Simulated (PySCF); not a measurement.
Species: C5H12N2Si.
Bonds: C1–C2, C2–N3, N3–C4, C4–C5, C5–C6, N3–Si7, Si7–N8, C1–N8, C4–C6. Hydrogens: H9, H10 on C1; H11, H12 on C2; H13 on C4; H14, H15 on C5; H16, H17 on C6; H18, H19 on Si7; H20 on N8.

Method: PBE0-D3(BJ)/def2-SVP geometry optimisation, gas phase (PySCF 2.14.0).

Problem. What internal coordinates does the optimisation give?

Solution. 
| bond | length (bohr) | order |
| --- | --- | --- |
| C1–C2 | 2.889 | single |
| C2–N3 | 2.744 | single |
| N3–C4 | 2.679 | single |
| C4–C5 | 2.830 | single |
| C5–C6 | 2.837 | single |
| N3–Si7 | 3.285 | single |
| Si7–N8 | 3.282 | single |
| C1–N8 | 2.748 | single |
| C4–C6 | 2.850 | single |
| C1–H9, C1–H10 | 2.091 | single |
| C2–H11, C2–H12 | 2.092 | single |
| C4–H13 | 2.080 | single |
| C5–H14, C6–H17 | 2.066 | single |
| C5–H15, C6–H16 | 2.067 | single |
| Si7–H18, Si7–H19 | 2.837 | single |
| N8–H20 | 1.912 | single |

Bonds in one row agree within 0.02 bohr and their mean is given. Orders are formal, as drawn. A selection of angles:
| angle | degrees |
| --- | --- |
| C2–C1–N8 | 106.2 |
| C1–C2–N3 | 107.0 |
| C2–N3–C4 | 118.0 |
| C2–N3–Si7 | 111.3 |
| C4–N3–Si7 | 129.2 |
| N3–C4–C5 | 120.0 |
| C5–C4–C6 | 59.9 |
| C4–C5–C6 | 60.4 |
| N3–Si7–N8 | 92.8 |
| C1–N8–Si7 | 110.3 |
| H20–N8–Si7 | 124.2 |
| H20–N8–C1 | 115.7 |

Torsions: N8–C1–C2–N3 36° (synclinal); C1–C2–N3–C4 167° (antiperiplanar); C2–N3–C4–C5 144° (anticlinal); N3–C4–C5–C6 -110° (anticlinal); C2–N3–Si7–N8 6° (synperiplanar); N3–Si7–N8–C1 16° (synperiplanar); C2–C1–N8–Si7 -33° (synclinal); N3–C4–C6–C5 109° (anticlinal). The mirror-image conformer, all signs reversed, is as good.

Si7 (SiH2 silicon) has angles from 92.8° to 117.0°. The 5-membered ring C1–C2–N3–Si7–N8 has internal angles of 92.8° to 111.3°; it is puckered, 0.15 Å rms from its mean plane, widest ring torsion 36°. Of the pairs four or more bonds apart, Si7···H15 is among the closest relative to their van der Waals radii: 2.90 Å, 88 % of the sum of Bondi's values. The C–C distances run from 1.498 Å (C4–C5, drawn single) to 1.529 Å (C1–C2, drawn single), a spread of 0.031 Å. N3 (silicon-bound nitrogen) is almost planar (angles 129.2°, 118.0° and 111.3°, sum 358.5°, 0.11 Å off the plane of its three neighbours). The C–N distances run from 1.417 Å (N3–C4, drawn single) to 1.454 Å (C1–N8, drawn single), a spread of 0.037 Å. The 3-membered ring C4–C5–C6 has internal angles of 59.7° to 60.4°.

Point group: C1 (no symmetry element, even within 0.4 Å). Not checked by PBE0-D3(BJ)/def2-SVP frequencies. One conformer, not necessarily the lowest.

Time and hardware: the PBE0-D3(BJ)/def2-SVP geometry optimisation behind this (20 atoms in its input) took 7 min (wall time) on one thread of Intel Xeon at 2.5 GHz, with a peak memory of 0.75 GiB. The host was shared with other jobs.
